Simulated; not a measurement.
`CO[Si](C)(O)Cl` → `C[SiH](O)Cl` + `C=O`  (β-hydride elimination)

Isolated molecules relaxed with PBE0-D4/def2-TZVP; ΔE leaves out vibrations. CCSD(T)/CBS is the MP2 limit (def2-TZVPP, def2-QZVPP) plus CCSD(T) − MP2 in def2-TZVPP, frozen cores. This one scheme is used for every species. DFT in def2-TZVPP. Each species was taken in one conformer, which may not be the lowest.

```
             level  ΔE (kJ/mol)
         r2SCAN-D4        233.9
           PBE0-D4        234.1
            B2PLYP        214.4
               PBE        207.5
              PBE0        224.7
    MP2/def2-QZVPP        234.4
SCS-MP2/def2-QZVPP        221.0
     MP2/CBS(def2)        237.0
```

Q: What does CCSD(T)/CBS give? (Best estimate.)

A: Computed: +227.6 kJ/mol. The listed levels differ from it by 6.3, 6.5, -13.2, -20.1, -2.9, 6.8, -6.6, 9.4 kJ/mol.

Largest T1 diagnostic among the species: 0.015.

In def2-TZVPP, CCSD(T) changes the Hartree–Fock value by +15.9 kJ/mol (the triples alone add −0.6 kJ/mol) and MP2 changes it by +25.2 kJ/mol. The D4 term adds +16.9 kJ/mol with B3LYP and +9.4 kJ/mol with PBE0; it sums over pairs of atoms, weighted by their polarisabilities, and B3LYP, whose exchange is more repulsive, gets the larger term. From PBE to PBE0 (25 % exact exchange), in def2-TZVPP and without D4, ΔE moves by +17.1 kJ/mol.

B3LYP here is the variant with VWN-RPA as its local correlation; programs differ in this.

CCSD(T)/CBS has its own doubt, a few kJ/mol and more with outer-core shells, so smaller differences from it don't rank the levels.

Wall times of runs on species here (4 to 13 atoms): PBE0-D4/def2-TZVPP single point (3 runs), 0.35 to 4.2 s each on 2 threads, plus one NVIDIA H100 GPU for one of the runs; PBE0-D4/def2-TZVP vibrational analysis (2 runs), 4 s to 2.5 min each on 2 threads. The processor was AMD EPYC 7R13 (where recorded). Some hosts and some GPUs were shared with other jobs. The program was a development build.
